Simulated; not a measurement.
Reactions of C₁₀H₁₄, SMILES `CCCCc1ccccc1`.

Program: an electronic-structure code. Geometries: PBE0-D4/def2-TZVP. ΔE: electronic, gas phase. CCSD(T)/CBS adds triple-zeta CCSD(T) − MP2 to the extrapolated MP2 energy (def2 sets, frozen cores). This one scheme is used for every species, atoms too. DFT in def2-TZVPP. No spin–orbit coupling; open shells (•) take unrestricted orbitals. Spin–orbit coupling would lower the free atoms: a little for C. Each species was taken in one conformer, which may not be the lowest.

```csv
reaction,B2PLYP (kJ/mol),ωB97M-V (kJ/mol),CCSD(T)/CBS(def2) (kJ/mol)
`CCCCc1ccccc1` + `N=O` → `O=Nc1ccccc1` + `CCCC`,-40,-29,-25
`CCCCc1ccccc1` + CH₃OH → `CCCCOC` + `c1ccccc1`,28,32,37
`CCCCc1ccccc1` → `CC(C)Cc1ccccc1`,-6,-9,-9
`CCCCc1ccccc1` + `CCS` → `CCSCc1ccccc1` + `CCC`,1,-1,0
`CCCCc1ccccc1` + `C=CC` → `C=CCCCCC` + `c1ccccc1`,14,11,11
`CCCCc1ccccc1` + `c1ccccc1` → `c1ccc(CCc2ccccc2)cc1` + `CC`,-12,-16,-16
`CCCCc1ccccc1` + NH₃ → `CCCN` + `Cc1ccccc1`,30,34,39
`CCCCc1ccccc1` + CH₃NH₂ → `CCCNC` + `Cc1ccccc1`,18,19,23
`CCCCc1ccccc1` → 10 C• + 14 H•,10579,10689,10642
`CCCCc1ccccc1` + `CCS` → `CCSc1ccccc1` + `CCCC`,0,3,2
```

Largest T1 diagnostic: 0.015, for `N=O`.

Wall times of runs on species here: PBE0-D4/def2-TZVP vibrational analysis (12 runs), 4.3 s to 3.3 min each. They ran on 2 to 4 threads of various AMD EPYC and Intel Xeon processors (where recorded), plus one NVIDIA H100 GPU for 2 of the runs. Some shared hosts and GPUs; development build.
